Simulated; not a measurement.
# Nudged elastic band run: FHInS, charge -1

The input (input.yaml):

```yaml
crystal:
  periodic: [false, false, false]
  atoms:
    - { symbol: F, position_ang: [-1.676065, -0.017021, 0.87543] }
    - { symbol: In, position_ang: [0.09866, 0.04628, -0.093114] }
    - { symbol: S, position_ang: [1.765181, -1.42419, 0.401757] }
    - { symbol: H, position_ang: [-0.187777, 1.39492, -1.184082] }
total_charge: -1
basis:
  gaussian: { orbitals: def2-SVP }
hamiltonian:
  xc: pbe0
  dispersion: d4
neb:
  order_check: false
  images: 5
  f_tol: 0.05
  max_iterations: 60
  spring: 50.0
  final_atoms:
    - { symbol: F, position_ang: [-1.74458545, -0.65336927, 1.49125245] }
    - { symbol: In, position_ang: [-1.11515266, 0.61970587, 0.01626877] }
    - { symbol: S, position_ang: [1.3034159, -0.43892054, -0.27027214] }
    - { symbol: H, position_ang: [1.55632121, 0.47257294, -1.23725808] }
  initial_path:
    images:
      - { positions_ang: [[-1.676065, -0.017021, 0.87543], [0.09866, 0.04628, -0.093114], [1.765181, -1.42419, 0.401757], [-0.187777, 1.39492, -1.184082]] }
      - { positions_ang: [[-1.78140787, -0.08153341, 0.98851514], [-0.09248136, 0.14765104, -0.08746161], [1.69945378, -1.18518762, 0.21586842], [0.17443445, 1.11905899, -1.11693095]] }
      - { positions_ang: [[-1.88675073, -0.14604581, 1.10160028], [-0.28362272, 0.24902208, -0.08180923], [1.63372655, -0.94618524, 0.02997984], [0.5366459, 0.84319797, -1.04977989]] }
      - { positions_ang: [[-1.9920936, -0.21055822, 1.21468542], [-0.47476408, 0.35039313, -0.07615684], [1.56799933, -0.70718286, -0.15590875], [0.89885735, 0.56733696, -0.98262884]] }
      - { positions_ang: [[-1.90959089, -0.3581619, 1.30687443], [-0.68822694, 0.44016404, -0.0453483], [1.47980486, -0.61776209, -0.19402988], [1.11801197, 0.53574895, -1.06750525]] }
      - { positions_ang: [[-1.82708817, -0.50576559, 1.39906344], [-0.9016898, 0.52993496, -0.01453976], [1.39161038, -0.52834132, -0.23215101], [1.33716659, 0.50416095, -1.15238167]] }
      - { positions_ang: [[-1.74458545, -0.65336927, 1.49125245], [-1.11515266, 0.61970587, 0.01626877], [1.3034159, -0.43892054, -0.27027214], [1.55632121, 0.47257294, -1.23725808]] }
```

Run as:

```bash
$ dft run input.yaml --threads 1 --pin off --max-ram 2048MiB --backend cpu --events-out ev --progress --plain --runs-dir out
```

Output, in part (warnings, iteration lines, the closing report on the highest movable image, with atoms numbered from 0):

```
NEB end point (image 0): max|allowed force component| = 1.533e-2 eV/Å (the criterion of neb.relax_end_points is 1.000e-2)
NEB end point (image 6): max|allowed force component| = 1.872e-2 eV/Å (the criterion of neb.relax_end_points is 1.000e-2)
NEB iter   1: max|band force component| = 6.281e0 eV/Å  barrier→ = 2.6965 eV  barrier← = 3.3183 eV  Δτ_max = 0.2000 Å  (175 SCF iters)
NEB iter   2: max|band force component| = 1.903e0 eV/Å  barrier→ = 2.1377 eV  barrier← = 2.7595 eV  Δτ_max = 0.1476 Å  (159 SCF iters)
NEB iter   3: max|band force component| = 6.986e-1 eV/Å  barrier→ = 2.0151 eV  barrier← = 2.6370 eV  Δτ_max = 0.0536 Å  (155 SCF iters)
NEB iter   4: max|band force component| = 4.844e-1 eV/Å  barrier→ = 1.9722 eV  barrier← = 2.5941 eV  CI = image 3  Δτ_max = 0.0601 Å  (150 SCF iters)
NEB iter   5: max|band force component| = 1.232e-1 eV/Å  barrier→ = 1.9975 eV  barrier← = 2.6194 eV  CI = image 3  Δτ_max = 0.0069 Å  (159 SCF iters)
NEB iter   6: max|band force component| = 5.626e-2 eV/Å  barrier→ = 1.9973 eV  barrier← = 2.6192 eV  CI = image 3  Δτ_max = 0.0011 Å  (123 SCF iters)
NEB iter   7: max|band force component| = 2.640e-2 eV/Å  barrier→ = 1.9973 eV  barrier← = 2.6191 eV  CI = image 3  Δτ_max = 0.0000 Å  (237 SCF iters)
Total energy: -18731.23816230 eV, -688.3603059752 hartree
Atom 0 at    -1.952023    -0.224204     1.207342 Å, force    -0.002672    -0.001207     0.002504 eV/Å
Atom 1 at    -0.467403     0.311831    -0.046051 Å, force     0.029660    -0.001759    -0.013668 eV/Å
Atom 2 at     1.600258    -0.892657    -0.002186 Å, force    -0.014964     0.010153    -0.001635 eV/Å
Atom 3 at     0.819168     0.805019    -1.159115 Å, force    -0.012024    -0.007187     0.012798 eV/Å
Dipole moment:    -0.469711     0.479698    -0.198964 e Å
```

It converged. Neighbouring images differ by up to 1.3 eV, so the band resolves the path poorly. Another band between the same ends (5 images) ends at a top of the same energy, where a vibrational analysis finds 1 clearly imaginary mode. The orbitals stay closed-shell, which can raise the energy where a bond breaks towards radicals; this wasn't checked here. Limits of this set-up: an anion without diffuse functions, the dipole of an ion depends on the origin.

Final band (atoms are numbered from 1 in the order of the input):

| image | path coordinate (Å) | energy (kJ/mol) | In2–H4 (Å) | S3–H4 (Å) |
| --- | --- | --- | --- | --- |
| 0 | 0.00 | 0.0 | 1.76 | 3.78 |
| 1 | 0.54 | 29.8 | 1.75 | 3.34 |
| 2 | 1.07 | 115.5 | 1.73 | 2.79 |
| 3 | 1.61 | 192.7 | 1.77 | 2.20 |
| 4 | 2.09 | 78.0 | 1.95 | 1.64 |
| 5 | 2.57 | -44.1 | 2.44 | 1.36 |
| 6 | 3.05 | -60.0 | 2.95 | 1.35 |

Run time: 89 s on 1 thread of Arm Neoverse V1, with other jobs on the host, peak memory 0.13 GiB.
